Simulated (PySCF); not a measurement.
Computed structure and properties of Hg(OCH3)2

System: Hg(OCH3)2 (singlet); start: displaced along the imaginary mode (C2). Method: PySCF 2.14.0, RKS PBE0, Hg def2-SVP with ECP60, O def2-SVP, C def2-SVP, H def2-SVP; non-relativistic Hamiltonian with scalar-relativistic core potentials where named; density fitting; no spin-orbit coupling.

Input of the relaxation:

```python
mol = gto.M(atom='''
Hg     0.00000    -0.00001     0.09939
O      1.95682     0.04638     0.24573
C      2.80409    -0.01770    -0.86612
H      2.29271     0.20543    -1.84681
H      3.63040     0.74576    -0.74106
H      3.28816    -1.03866    -0.95802
O     -1.95682    -0.04641     0.24573
C     -2.80409     0.01780    -0.86611
H     -2.29271    -0.20521    -1.84684
H     -3.63040    -0.74568    -0.74115
H     -3.28816     1.03877    -0.95790''',
    basis={'Hg': 'def2-SVP', 'O': 'def2-SVP', 'C': 'def2-SVP', 'H': 'def2-SVP'},
    ecp={'Hg': 'def2-SVP'},
    charge=0, spin=0)
mf = dft.RKS(mol, xc='PBE0')
mf.grids.atom_grid = (50, 194)
mf = mf.density_fit()  # fitting sets: Hg def2-universal-JKFIT, O def2-universal-JKFIT, C def2-universal-JKFIT, H def2-universal-JKFIT
mf.conv_tol = 1e-08; mf.max_cycle = 55
mf.kernel(dm0)  # dm0: converged density of the start geometry
# quasi-Newton relaxation in Cartesian coordinates to a largest gradient under 0.00045 Eh/bohr, steps kept in the point group
```

Run from Python with OMP_NUM_THREADS=2; the lines above give its settings. Where DIIS fails, smearing, a level shift and second-order steps follow.
It took 2.9 min on 2 threads of Arm Neoverse V1, on a shared host, from the converged density of the start.

Course of the relaxation:

```
step  energy above end (eV)  largest force component within the symmetry (eV/Å)
   0                 0.1618                                               0.715
   1                 0.0977                                               0.070
   2                 0.0880                                               0.053
   3                 0.0800                                               0.612
   4                 0.0549                                               0.205
   5                 0.0392                                               0.202
   6                 0.0318                                               0.426
   7                 0.0123                                               0.120
  10                 0.0032                                               0.091
  11                 0.0028                                               0.126
  12                 0.0007                                               0.042
  13                 0.0003                                               0.027
  14                 0.0000                                               0.017
  15                 0.0000                                               0.007
```
(The steps between are left out.)

Relaxed geometry (C2):

```xyz
11

Hg    0.0000    0.0000   -0.0363
O     1.8947    0.5153    0.0899
C     2.8202    0.0613   -0.8510
H     2.6100    0.4005   -1.8849
H     3.8073    0.4720   -0.5731
H     2.9251   -1.0417   -0.8793
O    -1.8947   -0.5153    0.0898
C    -2.8202   -0.0612   -0.8510
H    -2.6100   -0.4003   -1.8849
H    -3.8073   -0.4720   -0.5731
H    -2.9251    1.0418   -0.8792
```

```tsv
contact	Å
Hg1–O2 (OCH3)	1.968
Hg1–O7 (OCH3)	1.968
```

On the finer grid (75, 302):

```json
{
  "HOMO": "-7.18 eV",
  "LUMO": "-1.08 eV",
  "Dipole about the centre of mass": "1.78 D",
  "Set of Mulliken populations of Hg1 outside the core potential": "s 3.13, p 6.33, d 9.85, f 0.02",
  "D3(BJ) dispersion energy (not in the energies)": "-0.164 eV"
}
```

| atom | Mulliken (e) | Löwdin (e) | spin (e) |
| --- | --- | --- | --- |
| Hg1 | 0.68 | 0.49 | 0.00 |
| O2 | -0.57 | -0.32 | 0.00 |
| C3 | 0.13 | 0.05 | 0.00 |
| H4 | 0.02 | 0.00 | 0.00 |
| H5 | 0.04 | 0.02 | 0.00 |
| H6 | 0.02 | 0.00 | 0.00 |
| O7 | -0.57 | -0.32 | 0.00 |
| C8 | 0.13 | 0.05 | 0.00 |
| H9 | 0.02 | 0.00 | 0.00 |
| H10 | 0.04 | 0.02 | 0.00 |
| H11 | 0.02 | 0.00 | 0.00 |

No frequency check is given for this geometry.

Taking off one OCH3 (charge -1, singlet; the rest: singlet) in vacuum, both parts rigid, costs 10.74 eV; the small basis without counterpoise inflates it. Most of it is the attraction of opposite charges; other ways to part are cheaper, and one spin state was tried for the rest.

Rigid scan of OCH3 along the line from its metal:

(distance to O2 (Å), energy (eV)): (1.67, 1.643), (1.77, 0.599), (1.87, 0.124), (1.97, 0.000), (2.07, 0.088), (2.17, 0.297), (2.37, 0.871), (2.67, 1.755), (3.07, 2.680), (3.57, 3.431)

One start shape was tried, so this needn't be the lowest isomer.
